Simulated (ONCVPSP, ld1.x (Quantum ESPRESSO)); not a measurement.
# Pseudopotentials across the periodic table

Generated with ld1.x 7.5 (TM, RRKJ, ultrasoft, PAW), atompaw 4.2 or ONCVPSP 4.0.1. The cutoff is in Ry: for ld1.x and atompaw files where the sum of valence levels is converged to 10 mRy in a Bessel basis, for ONCV files where the hardest occupied wave has 1 mHa per electron of residual kinetic energy. The error is the largest all-electron minus pseudo excitation energy over each file’s own test configurations (ionisations up to +4, promotions, holes and added fractions of an electron), all of which were solved. The labels leave out finer settings (local radius, basis sizes, second energies), which also bear on the numbers. Spin-polarised tests are not counted. The rows are a selection from randomly drawn settings: files with unsolved tests, undetermined cutoffs or missed reference levels are left out.

A true bound ghost makes a file unfit for plane-wave use even where its test errors are small: the radial tests pick states by their node count and pass the ghost by.

| element | potential | cutoff (Ry) | largest error (meV) | bound ghosts |
| --- | --- | --- | --- | --- |
| Ge | PAW, BLYP, scalar-relativistic, rc 1.70/2.30/2.25 (spd), local smoothed, core correction yes, reference 4s2 4p1 | 10 | -237 | none |
| Mo | TM, LDA (PZ), non-relativistic, rc 2.35/1.75/1.70/2.00 (spdf), local d, core correction yes, reference 4p6 4d5 5s1 5p0 | 45 | -54 | s |
| Te | ONCV, Wu-Cohen, fully relativistic, rc 1.40/2.05/2.15 (spd), local s, core correction yes, reference 5s2 5p4, qcut 3.9/4.5/4.3, projectors 0/2/2 | 154 | -631 | d5/2, d3/2 |
| Tl | RRKJ, PBEsol, scalar-relativistic, rc 2.20/2.30/1.90/2.50 (spdf), local p, core correction yes, reference 5d10 6s1.75 6p1.25 | 45 | -310 | none |

Task: Fill in the row for Si: ONCV, PBE, scalar-relativistic, rc 1.45/2.10/2.15 (spd), local smoothed, core correction yes, reference 3s2 3p1.5, qcut 5.1/3.5/5.3, projectors 2/1/1.

Result: cutoff 16 Ry, largest error +6.5 meV, bound ghosts: s.

Task: Fill in the row for Au: ONCV, PBEsol, scalar-relativistic, rc 1.70/1.65/1.55 (spd), local d, core correction yes, reference 5s2 5p6 5d10 6s1, qcut 8.2/8.7/7.3, projectors 2/1/0.

Result: cutoff 51 Ry, largest error -42 meV, bound ghosts: none.

Task: Fill in the row for Am: ONCV, PBE, fully relativistic, rc 2.40/2.90/2.40 (spd), local smoothed, core correction no, reference 6s2 6p6 7s2, qcut 6.4/5.2/4.1, projectors 2/1/2.

Result: cutoff 24 Ry, largest error -61 meV, bound ghosts: none.

Timing: 7 timed runs behind this needed 1.1 to 13 s of wall time each (median 4.1 s), on one thread (processor not recorded).
